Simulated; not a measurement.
Input:

Input:
```yaml
crystal:
  periodic: [false, false, false]
  atoms:
    - {symbol: Mg, position_ang: [-0.00000000, -0.00000000, -0.69576168]}
    - {symbol: O, position_ang: [0.00000000, 0.00000000, 1.04364252]}
basis:
  gaussian:
    orbitals: def2-TZVP
hamiltonian:
  xc: {name: SVWN5}
relax: {f_tol: 0.003, max_steps: 100}
```

**Question.** Which total energy does the run end on?

**Answer.** -273.78331 Eh (SVWN5/def2-TZVP). The basis has 63 functions.
